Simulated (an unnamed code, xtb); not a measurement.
## Relaxing a trial structure of CHF2Ge−

The starting geometry of this gas-phase singlet has its atoms placed at random.

```xyz
5

C    -1.4872   -0.6565   -0.2344
F    -0.4645    0.0346    0.1362
F     0.6343    0.1454   -1.3614
Ge    1.5730   -1.0931   -0.6793
H     1.2400   -0.3772    1.1234
```

Question: One run relaxed it with r2SCAN-D4/def2-SVPD. What is a likely outcome?

Answer: It ends as a structure given below by its coordinates. Distances that change by over a tenth: F3–Ge4 (1.70 → 1.87 Å). Contacts that close: C1–Ge4 (3.12 → 1.85 Å), Ge4–H5 (1.97 → 1.55 Å).

The energy falls by 5.17 eV over 21 steps:

```csv
step,E − E(last) (eV)
1,5.168
3,2.386
5,0.942
8,0.423
10,0.172
12,0.082
14,0.037
17,0.004
19,0.000
21,0.000
```

Final geometry (Å):

```xyz
5

C    -0.8562   -0.6297    0.4722
F    -1.9888   -0.0568   -0.0682
F     1.7071    0.3297   -1.6673
Ge    0.7632   -0.6917   -0.4114
H     1.8704   -0.8982    0.6591
```

From the same start GFN2-xTB ends elsewhere, at `F/[CH]=[Ge-]\[F]`.

From so rough a start the end depends on the optimiser's path, so another program may land elsewhere. The end wasn't checked by frequencies. Run with the unnamed code, 42 s on 2 threads of Intel(R) Xeon(R) Platinum 8259CL CPU @ 2.50GHz (Skylake/Cascade Lake), on a shared host.
